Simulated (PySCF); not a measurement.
## Nuclear quadrupole coupling in `COBOC(C)C`

Compound: C₄H₁₁BO₂.
Geometry (PBE0-D3(BJ)/def2-SVP, Å), atoms numbered from 1 in this order:
```
atom  x, y, z in Å
C1     2.7049   -0.1947   -0.5552
O2     1.3457   -0.1541   -0.2172
B3     0.7792   -1.0825    0.5987
O4    -0.5332   -1.0522    0.9044
C5    -1.4828   -0.0971    0.4437
C6    -1.6412   -0.1562   -1.0664
C7    -1.1584    1.2953    0.9577
H8     2.8183   -0.3678   -1.6375
H9     3.2388   -0.9937   -0.0142
H10    3.1757    0.7708   -0.3118
H11    1.4478   -1.9724    1.0809
H12   -2.4337   -0.4191    0.9009
H13   -1.8532   -1.1865   -1.3887
H14   -2.4791    0.4816   -1.3861
H15   -0.7270    0.1888   -1.5698
H16   -1.0359    1.2801    2.0509
H17   -1.9753    1.9913    0.7143
H18   -0.2303    1.6730    0.5053
```

Field gradients from the PBE0/pcSseg-1 density (PySCF, non-relativistic), principal values in atomic units, ordered |Vxx| ≤ |Vyy| ≤ |Vzz|:

```
atom      Vxx      Vyy     Vzz
  O2  -0.7726  -0.8272  1.5998
  B3  -0.1111  -0.2223  0.3334
  O4  -0.7318  -0.8191  1.5509
```

Question: Find the asymmetry η = (Vxx − Vyy)/Vzz and the couplings χ = eQV/h (234.96 MHz × Q in barn × V in au), with Q(17O) = −0.0256 b, Q(11B) = 0.04059 b.

Answer: 
```json
{"atom": "O2", "environment": "boron-bound oxygen", "nucleus": "17O", "η": "0.03", "χzz (MHz)": "-9.62", "χxx (MHz)": "4.65", "χyy (MHz)": "4.98"}
{"atom": "B3", "environment": "three-coordinate boron", "nucleus": "11B", "η": "0.33", "χzz (MHz)": "3.180", "χxx (MHz)": "-1.059", "χyy (MHz)": "-2.120"}
{"atom": "O4", "environment": "boron-bound oxygen", "nucleus": "17O", "η": "0.06", "χzz (MHz)": "-9.33", "χxx (MHz)": "4.40", "χyy (MHz)": "4.93"}
```

The gradient is axial or nearly so (η below 0.05) at O2. 

Question: What is Vzz at O4 in SI units (1 au = 9.71736 × 10²¹ V/m²)?

Answer: 1.5509 au = 15.071 × 10²¹ V/m².

Question: And the gradient at the other heavy atoms, for which no coupling is worked out here?

Answer: 
```csv
atom,environment,Vzz (au),η
C1,methoxy carbon,0.413,0.02
C5,sp3 carbon bound to oxygen,0.429,0.14
C6,methyl carbon,0.051,0.77
C7,methyl carbon,0.051,0.74
```

Question: What couplings would deuterons (Q(2H) = 0.00286 b) have in place of the hydrogens, at this geometry?

Answer: 
| atom | bonded to | bond length (Å) | Vzz (au) | η | χzz (kHz) |
| --- | --- | --- | --- | --- | --- |
| H8 | C1 | 1.102 | 0.2812 | 0.08 | 189 |
| H9 | C1 | 1.103 | 0.2766 | 0.09 | 186 |
| H10 | C1 | 1.101 | 0.2823 | 0.08 | 190 |
| H11 | B3 | 1.213 | 0.1956 | 0.02 | 131 |
| H12 | C5 | 1.103 | 0.2740 | 0.05 | 184 |
| H13 | C6 | 1.100 | 0.2927 | 0.02 | 197 |
| H14 | C6 | 1.100 | 0.2931 | 0.03 | 197 |
| H15 | C6 | 1.099 | 0.2895 | 0.01 | 195 |
| H16 | C7 | 1.100 | 0.2926 | 0.02 | 197 |
| H17 | C7 | 1.100 | 0.2930 | 0.03 | 197 |
| H18 | C7 | 1.099 | 0.2894 | 0.01 | 195 |

One conformer (not necessarily the lowest) at the PBE0-D3(BJ)/def2-SVP geometry, without solvent, vibrations or thermal averaging. The small basis limits the accuracy of the gradients.

Run time: the PBE0/pcSseg-1 NMR shielding run behind this (18 atoms in its input) took 39 s on one thread of Arm Neoverse N1, with a peak memory of 0.95 GiB. The host was shared with other jobs, which can slow a run.
